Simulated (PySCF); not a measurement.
Job for PySCF: R-HF/3-21G on BH6N (SMILES B.N), a point of a bond scan (R = 1.219 Å).

```python
from pyscf import gto, scf, dft, mp
from pyscf.data.elements import chemcore

mol = gto.M(
    atom='''
    B     0.24110658    0.71646625    0.54143343
    H     1.06053104    0.26654095    1.30683230
    H     0.69017431    1.54276761   -0.21704457
    H    -0.78508878    1.06009332    1.07861883
    N    -0.18885986   -0.56121119   -0.42410721
    H    -0.66109104   -1.46888754    0.23873938
    H     0.61665346   -0.92530833   -0.92480236
    H    -0.88339810   -0.28033829   -1.11028583
    ''',
    basis='3-21g',
    charge=0, spin=0, verbose=3, max_memory=1800)
mf = scf.RHF(mol)
mf.conv_tol = 1e-8
mf.max_cycle = 100
mf.kernel()
if not mf.converged:
    mf = mf.newton().run(mf.mo_coeff, mf.mo_occ)
```

Problem. What total energy does the run end on?

Solution. -82.1407 hartree.
